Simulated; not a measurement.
The numbers below are computed, except where a source is named.
Coherent X-ray form factor from a spherical all-electron density. Code: a radial shooting solver on a logarithmic mesh with Libxc functionals. Model: Dirac Kohn-Sham, exchange-only PBE, spin-unpolarised, spherical densities, finite nucleus; Fermi nuclear charge, rms radius of each element as measured or else 0.836 A^(1/3) + 0.57 fm.

sin(theta)/lambda (1/angstrom)  f0 (electrons)
0.05                                    59.932
0.1                                     59.728
0.15                                    59.391
0.2                                     58.924
0.25                                    58.331
0.3                                     57.618
0.4                                     55.859
0.5                                     53.712
0.6                                     51.251
0.8                                     45.715
1                                       39.892
1.25                                    33.021
1.5                                     27.224
2                                       19.494

The species is in the configuration that NIST lists as its ground one. Which atom or ion scatters so?

Answer. The einsteinium ion Es39+, [Kr] 4d10 4f14. Extrapolating in s^2 from the first two rows gives f0(0) = 60.0, near the electron count 60; among species with that count, the fall with angle is slower the higher Z, and the table is that of Z = 99; from so few rows the species is fixed only to a neighbour or two.

The calculation behind this needed 0.12 s on one thread (processor not recorded).
